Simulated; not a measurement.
Reactions of CH4BBr (`BCBr`).

Program: an electronic-structure code. Geometries: PBE0-D4/def2-TZVP. ΔE: electronic, gas phase. CCSD(T)/CBS is the MP2 limit (def2-TZVPP, def2-QZVPP) plus CCSD(T) − MP2 in def2-TZVPP, frozen cores. This one scheme is used for every species, atoms too. Functionals use def2-TZVPP. Open shells (•) are unrestricted, without spin–orbit coupling. Spin–orbit coupling would lower the free atoms: a little for B, C; clearly for Br. def2 core potentials past Kr. For Br, I outer-core shells are correlated without core-valence functions, so the limit isn't a true one: a few kJ/mol of doubt a bond, and 10 to 20 or more in all where bonds break to atoms. Scalar relativity is left out up to krypton. One conformer a species, not always the lowest. Close contacts that the SMILES don't draw, and that count in the energies: Br···B 2.32 Å in `BCBr`.

```csv
reaction,PBE-D4 (kcal/mol),CCSD(T)/CBS(def2) (kcal/mol)
`BCBr` + `FC([SiH3])S` → `BSC(F)[SiH3]` + `CBr`,-17.7,-17.8
`BCBr` + `NCS` → `BSCN` + `CBr`,-21.0,-20.7
`BCBr` + `[OH][Al]([Cl])[Cl]` → `B[O][Al]([Cl])[Cl]` + `CBr`,-25.1,-27.5
`BCBr` + H–F → `FCBr` + BH₃,28.4,29.3
`BCBr` + `B1CN1` → `BB1CN1` + `CBr`,3.7,5.2
`BCBr` → `[BH2]`• + `[CH2]Br`•,111.4,112.1
`BCBr` → `BBr` + `[CH2]` (triplet),87.7,84.0
`BCBr` → B• + Br• + C• + 4 H•,569.6,558.7
`BCBr` + `C=C=N` → `BCN=C=C` + HBr,7.0,6.3
`BCBr` + HI → `BrCI` + BH₃,22.7,19.7
```

Largest T1 diagnostic: 0.015, for `C=C=N`.

Wall-clock times of runs on species here (2 to 11 atoms): PBE-D4/def2-TZVPP single point (22 runs), 0.2 to 3.5 s each; PBE0-D4/def2-TZVP vibrational analysis (22 runs), 1.2 s to 3 min each. They ran on 2 to 4 threads of various AMD EPYC, Arm Neoverse and Intel Xeon processors (where recorded). Some hosts were shared with other jobs. The program was a development build.
